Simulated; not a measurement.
Candidate structures and what became of them. GeH(CH3)3. Multiplicity 1 throughout.

Level of theory: PBE-D3(BJ)/def2-TZVP, restricted.

|  | start | first stationary point | final structure | point group | ΔE (kcal/mol) |
|---|---|---|---|---|---|
| A | tetrahedral | first-order saddle (Cs; tetrahedral; against the end: another conformation, C–Ge–C–H torsions 1/59° against 59/60°) | same bonds, tetrahedral | C3v | 0.0 |
| B | seesaw, trans C/C | minimum | same bonds, tetrahedral | C3v | 0.0 |
| C | seesaw, trans C/H | minimum | same bonds, tetrahedral | C3v | 0.0 |
| D | square pyramidal with the centre at the apex | minimum | same bonds, tetrahedral | C3v | 0.0 |
| E | square planar, trans C/C, C/H | minimum | same bonds, tetrahedral | C3v | 0.0 |
| F | trigonal monopyramidal, C at the apex | minimum | same bonds, tetrahedral | C3v | 0.0 |
| G | square pyramidal with the centre at the apex | minimum | same bonds, tetrahedral | C3v | 0.0 |
| H | trigonal monopyramidal, H at the apex | first-order saddle (Cs; tetrahedral; against the end: another conformation, C–Ge–C–H torsions 1/59° against 59°) | same bonds, tetrahedral | C3v | 0.0 |
| I | square planar, trans C/C, C/H | minimum | same bonds, tetrahedral | C3v | 0.0 |

A symmetric start tends to keep its symmetry and may stop on a saddle point; such points were followed down their imaginary modes. ΔE is the electronic energy of the final structure above the lowest one found. Bonds are judged by distance (1.2 times the sum of covalent radii, 1.32 for bridging hydrogen, 1.5 where pieces are held stiffly; atoms across a flat four-ring of two O, N, S or halogen bridges, and doubly bridged s-block atoms, are not joined). An optimiser finds the nearest stationary point, so a lower structure may exist.
